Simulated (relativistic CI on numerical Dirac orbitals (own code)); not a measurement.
Level scheme of Cf87+

These numbers are calculated, not measured: Dirac-Coulomb-Breit CI, separate exchange-only KLI orbitals for each configuration, a model potential for QED, unscaled Slater integrals (own radial code, finite nucleus).

CI space (outside the closed core [Ne]): 3s, 3p, 3d, 4s, 4p, 4d, 4f, 5s, 5p, 5d, 5f, 5g, 6s, 6p, 6d. Levels of other configurations are missing.

The lowest level is 3s 2S_1/2, with 100 % of that term; Hund's rules for 3s give 2S with J = 1/2, in agreement.

```csv
No.,Configuration,Term,J,E (eV),%,Lifetime (s),jj configuration (%)
1,3s,2S,1/2,0.0,100,,3s (100)
2,3p,2P°,1/2,255.2,100,1.23e-11,3p1/2 (100)
3,3p,2P°,3/2,1744.4,100,3.32e-14,3p3/2 (100)
4,3d,2D,3/2,2008.7,100,4.53e-14,3d3/2 (100)
5,3d,2D,5/2,2315.1,100,1.01e-12,3d5/2 (100)
6,4s,2S,1/2,6594.7,100,3.37e-15,4s (100)
7,4p,2P°,1/2,6698.4,100,2.86e-15,4p1/2 (100)
8,4p,2P°,3/2,7307.5,100,7.73e-15,4p3/2 (100)
9,4d,2D,3/2,7407.4,100,2.74e-15,4d3/2 (100)
10,4d,2D,5/2,7539.8,100,2.40e-15,4d5/2 (100)
11,4f,2F°,5/2,7588.2,100,1.12e-15,4f5/2 (100)
12,4f,2F°,7/2,7646.8,100,1.18e-15,4f7/2 (100)
13,5s,2S,1/2,9498.6,100,4.36e-15,5s (100)
14,5p,2P°,1/2,9550.1,100,3.67e-15,5p1/2 (100)
15,5p,2P°,3/2,9855.2,100,8.81e-15,5p3/2 (100)
16,5d,2D,3/2,9903.9,100,3.58e-15,5d3/2 (100)
17,5d,2D,5/2,9972.1,100,3.28e-15,5d5/2 (100)
18,5f,2F°,5/2,9996.3,100,2.12e-15,5f5/2 (100)
19,5f,2F°,7/2,10026.5,100,2.24e-15,5f7/2 (100)
20,5g,2G,7/2,10029.7,100,3.75e-15,5g7/2 (100)
21,5g,2G,9/2,10047.4,100,3.83e-15,5g9/2 (100)
22,6s,2S,1/2,11024.1,100,6.24e-15,6s (100)
23,6p,2P°,1/2,11053.1,100,5.24e-15,6p1/2 (100)
24,6p,2P°,3/2,11226.8,100,1.16e-14,6p3/2 (100)
25,6d,2D,3/2,11254.3,100,5.12e-15,6d3/2 (100)
26,6d,2D,5/2,11293.8,100,4.86e-15,6d5/2 (100)
```

Energies count from the lowest computed level; ° marks odd parity; lifetimes are radiative, by E1, M1, E2, M2 decay to levels of this space only. Filled j subshells are mostly left out of the jj labels.

The mean weight of the leading LS term, summed over parents, in these 26 levels is 100 %, and that of the leading jj configuration (from the same eigenvectors) 100 %.

At this charge energies of transitions that change n are usually good to better than 1 %, and those within a shell (Δn = 0) to a few per cent.

Run time: the run behind this needed 0.63 s on one thread (processor not recorded).
